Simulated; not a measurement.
The same ligand exchange along the group C, Si, Ge.

Computed with an electronic-structure code on PBE0-D4/def2-TZVP structures; ΔE is electronic, products minus reactants. CCSD(T)/CBS adds triple-zeta CCSD(T) − MP2 to the extrapolated MP2 energy (def2 sets, frozen cores). This one scheme is used for every species. Functionals use def2-TZVPP. For Ge outer-core shells are correlated without core-valence functions, which leaves a few kJ/mol of doubt a bond. Scalar relativity is left out up to krypton. Each species was taken in one conformer, which may not be the lowest.

```csv
reaction,r2SCAN-D4 (kcal/mol)
`CNCF` + NH₃ → `NCF` + CH₃NH₂,3.3
`F[SiH2]N[SiH3]` + NH₃ → `N[SiH2]F` + `N[SiH3]`,2.1
`[F][GeH2][NH][GeH3]` + NH₃ → `[NH2][GeH2][F]` + `[NH2][GeH3]`,2.2
```

**Question.** Give the CCSD(T)/CBS values in the same order. (An estimate is asked.)

**Answer.** The calculation gave: 3.4, 2.8, 3.4 kcal/mol.

Largest T1 diagnostic: 0.012, for `[F][GeH2][NH][GeH3]`.

Wall-clock times of runs on species here: PBE0-D4/def2-TZVP vibrational analysis (10 runs), 7.5 s to 1.8 min each. They ran on 2 to 4 threads of various AMD EPYC and Arm Neoverse processors (where recorded), plus one NVIDIA H100 GPU for 2 of the runs. Some shared hosts and GPUs; development build.
